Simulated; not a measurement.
Stepwise reaction of `C=[CH][GaH2]` with hydrogen fluoride, as a gas-phase model of exchange steps in deposition or etching. ΔE in kJ/mol; ΔG adds harmonic PBE0-D4 terms to CCSD(T)/CBS, at 1 bar.

Gas-phase electronic energies from the program, PBE0-D4/def2-TZVP geometries. CCSD(T)/CBS adds triple-zeta CCSD(T) − MP2 to the extrapolated MP2 energy (def2 sets, frozen cores). This one scheme is used for every species. Functionals use def2-TZVPP. B3LYP here is the variant with VWN-RPA as its local correlation; programs differ in this. For Ga outer-core shells are correlated without core-valence functions, which leaves a few kJ/mol of doubt a bond. Scalar relativity is left out up to krypton. Each species was taken in one conformer, which may not be the lowest.

```csv
step,reaction,PBE-D4,B3LYP-D4,ωB97M-V,CCSD(T)/CBS,ΔG(400 K)
1,`C=[CH][GaH2]` + H–F → `C=[CH][GaH][F]` + H₂,-85.7,-89.0,-85.3,-81.6,-82.3
2,`C=[CH][GaH][F]` + H–F → `C=[CH][Ga]([F])[F]` + H₂,-68.7,-71.9,-69.4,-66.5,-66.4
```

Problem. By hand: ΔE of the 2 steps together at CCSD(T)/CBS.

Solution. (-81.6) + (-66.5) = -148.1 kJ/mol, or -74.0 kJ/mol a step.

In ΔE each step is higher than the one before. All are downhill at CCSD(T)/CBS. ΔG lies between -82.3 and -66.4 kJ/mol a step. PBE-D4 differs from CCSD(T)/CBS by -4.1 to -2.2 kJ/mol a step. Isolated molecules leave out the surface, adducts and barriers. Largest T1 diagnostic: 0.014.

Wall times of runs on species here (2 to 8 atoms): PBE-D4/def2-TZVPP single point (5 runs), 0.1 to 1.4 s each; B3LYP-D4/def2-TZVPP single point (5 runs), 0.1 to 2.4 s each; PBE0-D4/def2-TZVP relaxation (5 runs), 0.15 to 14 s each; PBE0-D4/def2-TZVP vibrational analysis (5 runs), 0.15 to 62 s each. They ran on 2 to 4 threads of Arm Neoverse V2 or Intel Xeon 6975P-C (where recorded). Some hosts were shared with other jobs. The program was a development build.
